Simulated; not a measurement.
Og+, 117 electrons, occupied as [Rn] 5f14 6d10 7s1 7p6 (not the ground configuration).

Method: Dirac Kohn-Sham, PBE, spin-unpolarised, spherical densities, finite nucleus; Fermi nuclear charge, rms radius 6.14 fm (estimated from 0.836 A^(1/3) + 0.57 fm); computed with a radial shooting solver on a logarithmic mesh with Libxc functionals.

Energy parts (eV):
| part | energy |
|---|---|
| total | -1492304.95 |
| kinetic | 2280712.43 |
| electron-nucleus | -4270010.93 |
| Hartree | 518357.93 |
| exchange-correlation | -21364.38 |

Orbitals (lengths in bohr, moments of r in powers of bohr; <r^-3> diverges for s and p1/2; r(max) is where P^2 peaks):
| orbital | occ. | eigenvalue (eV) | <r^-3> | <r> | r(max) |
|---|---|---|---|---|---|
| 1s1/2 | 2 | -221564.3 | - | 0.008827 | 0.004508 |
| 2s1/2 | 2 | -46283.07 | - | 0.03613 | 0.03106 |
| 2p1/2 | 2 | -45400.43 | - | 0.02738 | 0.01922 |
| 2p3/2 | 4 | -30625.77 | 91140 | 0.04195 | 0.03246 |
| 3s1/2 | 2 | -12576.59 | - | 0.09677 | 0.09047 |
| 3p1/2 | 2 | -12083.60 | - | 0.08867 | 0.08143 |
| 3p3/2 | 4 | -8477.471 | 25450 | 0.1147 | 0.1069 |
| 3d3/2 | 4 | -7644.845 | 4629 | 0.09740 | 0.08035 |
| 3d5/2 | 6 | -7075.171 | 2923 | 0.1042 | 0.08634 |
| 4s1/2 | 2 | -3709.467 | - | 0.2079 | 0.2010 |
| 4p1/2 | 2 | -3453.629 | - | 0.2025 | 0.1945 |
| 4p3/2 | 4 | -2407.731 | 7658 | 0.2492 | 0.2405 |
| 4d3/2 | 4 | -1997.484 | 1377 | 0.2400 | 0.2265 |
| 4d5/2 | 6 | -1839.657 | 834.4 | 0.2518 | 0.2378 |
| 4f5/2 | 6 | -1303.809 | 230.9 | 0.2306 | 0.1928 |
| 4f7/2 | 8 | -1256.579 | 206.6 | 0.2361 | 0.1975 |
| 5s1/2 | 2 | -1032.474 | - | 0.4077 | 0.3980 |
| 5p1/2 | 2 | -912.5958 | - | 0.4112 | 0.3989 |
| 5p3/2 | 4 | -601.3689 | 2277 | 0.4998 | 0.4831 |
| 5d3/2 | 4 | -423.5948 | 377.1 | 0.5220 | 0.4949 |
| 5d5/2 | 6 | -381.4784 | 223.7 | 0.5467 | 0.5172 |
| 6s1/2 | 2 | -229.0711 | - | 0.8059 | 0.7706 |
| 6p1/2 | 2 | -181.8814 | - | 0.8448 | 0.7984 |
| 5f5/2 | 6 | -168.0786 | 49.36 | 0.6060 | 0.5416 |
| 5f7/2 | 8 | -158.2848 | 43.49 | 0.6201 | 0.5530 |
| 6p3/2 | 4 | -107.3879 | 516.6 | 1.054 | 0.9828 |
| 6d3/2 | 4 | -49.7491 | 64.97 | 1.254 | 1.116 |
| 6d5/2 | 6 | -42.6964 | 36.87 | 1.332 | 1.177 |
| 7s1/2 | 1 | -36.7385 | - | 1.779 | 1.617 |
| 7p1/2 | 2 | -23.9296 | - | 2.022 | 1.787 |
| 7p3/2 | 4 | -13.4889 | 64.27 | 2.707 | 2.352 |

The highest occupied level is 7p3/2 at -13.489 eV. The density falls to 0.001 e/bohr^3 at r = 4.55 bohr. The electron density at the nucleus is 6.102e+07 e/bohr^3.

The run behind this took 0.28 s of wall time on one thread (processor not recorded).
